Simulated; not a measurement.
Species: cyclopentadiene, C5H6, net charge 0, singlet state. SMILES: C1C=CC=C1
Coordinates optimised at B3LYP-D3(BJ)/def2-TZVP:
```
C
H 1 1.0967
H 1 1.0967 2 105.98
C 1 1.5009 2 111.95 3 122.32
C 4 1.3437 1 109.10 2 120.58
H 4 1.0795 5 126.87 1 180.00
H 5 1.0808 4 126.18 6 0.00
C 5 1.4651 7 124.53 4 180.00
C 8 1.3437 5 109.29 7 -180.00
H 9 1.0795 8 126.87 5 180.00
H 8 1.0808 9 126.18 10 0.00
```

Quantity: atomisation energy (electronic, to ground-state atoms), in kcal/mol. Valence correlation only, unless marked. UHF or UKS for open shells. Spin-orbit coupling is left out. Non-relativistic. The coupled-cluster limit lacks core correlation, which all-electron functionals hold. CBS marks a two-point X^-3 extrapolation of the correlation energy; Hartree-Fock from the larger set. The bracket is a focal-point correction in the basis named.

The Hartree-Fock reference is unstable (checked in the largest basis), which strains HF and MP2. 

```csv
level,program,atomisation energy (kcal/mol)
BHLYP-D3(BJ)/def2-TZVPD,unnamed code + dftd3,1147.6
r2SCAN0/def2-TZVPD,unnamed code,…
CAM-B3LYP-D4/def2-TZVPD,unnamed code + dftd4,1183.3
B2GP-PLYP-D4/def2-TZVPD,unnamed code + dftd4,…
SCS-MP2/aug-cc-pVDZ,unnamed code,1113.0
"RI-MP2/CBS(aug-cc-pVTZ,aug-cc-pVQZ)+[CCSD(T)-MP2]/aug-cc-pVTZ",unnamed code,…
```

Question: Complete the blanks.

Answer: 
- r2SCAN0/def2-TZVPD, atomisation energy (kcal/mol): 1168.5
- B2GP-PLYP-D4/def2-TZVPD, atomisation energy (kcal/mol): 1168.2
- RI-MP2/CBS(aug-cc-pVTZ,aug-cc-pVQZ)+[CCSD(T)-MP2]/aug-cc-pVTZ, atomisation energy (kcal/mol): 1178.2
